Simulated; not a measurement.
The numbers below are computed, except where a source is named.
Problem. Level of theory: scalar-relativistic Kohn-Sham, LB94 model potential, spin-polarised, spherical densities, finite nucleus; open shells are filled with parallel spins first; Fermi nuclear charge, rms radius of each element as measured or else 0.836 A^(1/3) + 0.57 fm (a radial shooting solver on a logarithmic mesh with Libxc functionals). Response by self-consistent Sternheimer equations with the Hartree and adiabatic LDA kernel, the relativistic mass of each level held fixed and spin-orbit coupling left out. For heavy and open-shell atoms this level of theory can miss by tens of per cent. Estimate the static dipole polarisabilities of Cu+ ([Ar] 3d10) and Se6+ ([Ar] 3d10) and the C6 coefficients of the three pairs.

Solution. alpha = 5.923 and 0.3882 bohr^3; C6 = 19.56 (Cu+-Cu+), 2.633 (Cu+-Se6+), 0.5724 (Se6+-Se6+) hartree bohr^6.

Cost: of two timed runs behind this, the shorter took 0.74 s of wall time and the longer 0.81 s, on one thread (processor not recorded).
